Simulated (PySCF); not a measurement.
## Correlation energy of Po⁺ (polonium, charge +1)

[Xe] 4f14 5d10 6s2 6p3, high-spin 4S determinant. Computed with PySCF 2.14 in aug-cc-pVTZ-PP with one added diffuse shell each of d, f type with ECP60MDF (6s5p5d3f, 67 functions), with scalar relativity through the core potential. Frozen: 5s2 5p6 5d10; 5 electrons correlated.

| level | correlation energy (mhartree) |
| --- | --- |
| CCSD | -61.27 |
| (T) | -1.50 |
| CCSD(T) | -62.77 |

Diagnostics: T1 = 0.0033, D1 = 0.0073, largest double amplitude 0.029.

Spin-orbit coupling is strong in this species (close to jj coupling), so the high-spin LS determinant is a model state, not a physical level.

Cost of the coupled-cluster step: roughly 3 core-seconds, for 5 correlated electrons.

Iterations:

```
CC2 = 0
CCSD nocc = (np.int64(4), np.int64(1)), nmo = (58, 58)
frozen orbitals [[0, 1, 2, 3, 4, 5, 6, 7, 8], [0, 1, 2, 3, 4, 5, 6, 7, 8]]
max_cycle = 100
direct = 0
conv_tol = 1e-08
conv_tol_normt = 1e-06
diis_space = 8
diis_start_cycle = 0
Init t2, MP2 energy = -0.0513112013940243
Init E_corr(UCCSD) = -0.0513112014079794
cycle = 1  E_corr(UCCSD) = -0.0593101110241044  dE = -0.00799890962  norm(t1,t2) = 0.0293909
cycle = 2  E_corr(UCCSD) = -0.0607961381206085  dE = -0.0014860271  norm(t1,t2) = 0.0074194
cycle = 3  E_corr(UCCSD) = -0.061280686003373  dE = -0.000484547883  norm(t1,t2) = 0.00232145
cycle = 4  E_corr(UCCSD) = -0.0612711364626209  dE = 9.54954075e-06  norm(t1,t2) = 0.000271811
cycle = 5  E_corr(UCCSD) = -0.0612713238278832  dE = -1.87365262e-07  norm(t1,t2) = 3.39932e-05
cycle = 6  E_corr(UCCSD) = -0.0612712876206723  dE = 3.62072109e-08  norm(t1,t2) = 3.73995e-06
cycle = 7  E_corr(UCCSD) = -0.0612713027646387  dE = -1.51439664e-08  norm(t1,t2) = 5.8225e-07
cycle = 8  E_corr(UCCSD) = -0.0612713032460415  dE = -4.81402793e-10  norm(t1,t2) = 1.72589e-07
UCCSD converged
E(UCCSD) = -236.5204047525247  E_corr = -0.06127130324604154
UCCSD(T) correction = -0.00149742153514692
```

Spin-orbit coupling is strong in this species, so the high-spin LS determinant is a model state.
